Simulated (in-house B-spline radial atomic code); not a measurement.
**RPA and G0W0 on PBE: Lr+**

Configuration [Rn] 5f14 7s2, mean-field start PBE. Computed with an all-electron radial atomic-structure program (B-spline basis): all electrons, scalar-relativistic (spin-free one-electron X2C), finite nucleus, each spin shell either full or empty, empty states to l = 9 with an (l + 1/2)⁻⁴ tail; G0W0 by contour deformation at full frequency.

Without the two-electron picture change, the correlation of inner shells comes somewhat too large for so heavy an element.

Command:
```bash
python run_gw.py task.json out
```
Settings (radii: box in bohr, nucleus in fm):
```
Z                        103
electrons                102
configuration            [Rn] 5f14 7s2
hamiltonian              x2c
method                   pbe,pbe
lmax                     9
rms_radius               5.94651
spin_polarised           False
box_radius               23.78
intervals                69
ion_configuration        [Rn] 5f14 7s1
```

Time taken, with all properties: 23 s on 1 thread of Arm Neoverse V2, on a shared host.

Energies (hartree):

```json
{"term": "mean-field total", "value": "-37555.76550"}
{"term": "Hartree-Fock functional on these orbitals", "value": "-37543.27975"}
{"term": "direct second order", "value": "-11.712"}
{"term": "second-order exchange", "value": "2.7954"}
{"term": "SOSEX correction", "value": "2.5834"}
```

**Question.** What is the RPA correlation energy, and what remains with SOSEX?

**Answer.** RPA gives -9.9852 hartree (-2.66 eV per electron); RPA + SOSEX gives -7.4018, and the second-order doubles -8.9171 hartree (no singles). RPA lacks exchange-type terms and so overcorrelates at short range.

Quasi-particle levels (eV):

```tsv
level	occupied	mean field	Σx - vxc	Σc	QP weight	G0W0
7s	yes	-11.387	-1.76	?	?	?
6d	no	-7.999	5.35	-2.70	0.686	-5.349
```

G0W0 = mean field + (Σx - vxc) + Σc, with Σc (partial-wave tail included) taken at the quasi-particle energy. Only the outer levels were computed. Levels of low weight are left out.

**Question.** Where does G0W0 put 7s?

**Answer.** At -14.744 eV, with Σc = -1.60 eV and a quasi-particle weight of 0.894. The tabulated removal energy is 14.54 ± 0.04 eV (NIST, tabulated theory); the calculation leaves out spin-orbit coupling, Breit and QED terms, and what these don't explain is the method's own error.

**Question.** What does it cost to remove one electron (to [Rn] 5f14 7s1) by differences of total energies, each species on its own start (correlation terms add to the Hartree-Fock functional)?

**Answer.** PBE 14.508 eV, Hartree-Fock functional 12.955 eV, + RPA 14.883 eV, + RPA + SOSEX 14.489 eV, + second order 16.079 eV. Tabulated: 14.54 ± 0.04 eV (NIST, tabulated theory); the calculation leaves out spin-orbit coupling, Breit and QED terms, and what these don't explain is the method's own error.
